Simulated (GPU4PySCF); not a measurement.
C6H18Ga2O2, neutral, multiplicity 1.

```xyz
28

Ga     0.0000     0.0000     1.4717
Ga     0.0000     0.0000    -1.4717
O     -0.9372     0.8953     0.0000
C     -1.1129     2.3014     0.0000
H     -1.6778     2.6042     0.8864
H     -1.6778     2.6042    -0.8864
H     -0.1528     2.8283     0.0000
C      1.1984     1.3149     2.3109
H      1.8627     0.8351     3.0340
H      1.8202     1.8026     1.5560
H      0.6385     2.0890     2.8428
C     -1.1984    -1.3149     2.3109
H     -0.6385    -2.0890     2.8428
H     -1.8627    -0.8351     3.0340
H     -1.8202    -1.8026     1.5560
O      0.9372    -0.8953     0.0000
C      1.1129    -2.3014     0.0000
H      1.6778    -2.6042    -0.8864
H      0.1528    -2.8283     0.0000
H      1.6778    -2.6042     0.8864
C      1.1984     1.3149    -2.3109
H      1.8627     0.8351    -3.0340
H      0.6385     2.0890    -2.8428
H      1.8202     1.8026    -1.5560
C     -1.1984    -1.3149    -2.3109
H     -0.6385    -2.0890    -2.8428
H     -1.8202    -1.8026    -1.5560
H     -1.8627    -0.8351    -3.0340
```

Geometry optimised at ωB97X-D3(BJ)/def2-TZVP. The isomer is the one that the SMILES or the coordinates give; other isomers of the formula were not compared. Other conformers were not sampled.

Method: B3LYP/pcSseg-1 run with GPU4PySCF. Non-relativistic, no solvent.

Computed absolute GIAO shielding of each atom: isotropic value and principal components (ppm):
```csv
atom,σ(iso),σ11,σ22,σ33,span
Ga1,1331.1,1129.3,1171.3,1692.6,563.3
Ga2,1331.1,1129.3,1171.3,1692.6,563.3
O3,306.2,231.1,325.4,362.1,131.1
C4,125.9,99.3,100.7,177.6,78.3
H5,28.2,23.5,25.2,36.0,12.6
H6,28.2,23.5,25.2,36.0,12.6
H7,28.1,24.8,25.0,34.4,9.6
C8,190.9,185.9,191.4,195.4,9.5
H9,31.8,26.9,28.5,40.1,13.2
H10,31.7,26.0,30.9,38.3,12.2
H11,31.9,27.1,28.7,39.9,12.8
C12,190.9,185.9,191.4,195.4,9.5
H13,31.9,27.1,28.7,39.9,12.8
H14,31.8,26.9,28.5,40.1,13.2
H15,31.7,26.0,30.9,38.3,12.2
O16,306.2,231.1,325.4,362.1,131.1
C17,125.9,99.3,100.7,177.6,78.3
H18,28.2,23.5,25.2,36.0,12.6
H19,28.1,24.8,25.0,34.4,9.6
H20,28.2,23.5,25.2,36.0,12.6
C21,190.9,185.9,191.4,195.4,9.5
H22,31.8,26.9,28.5,40.1,13.2
H23,31.9,27.1,28.7,39.9,12.8
H24,31.7,26.0,30.9,38.3,12.2
C25,190.9,185.9,191.4,195.4,9.5
H26,31.9,27.1,28.7,39.9,12.8
H27,31.7,26.0,30.9,38.3,12.2
H28,31.8,26.9,28.5,40.1,13.2
```
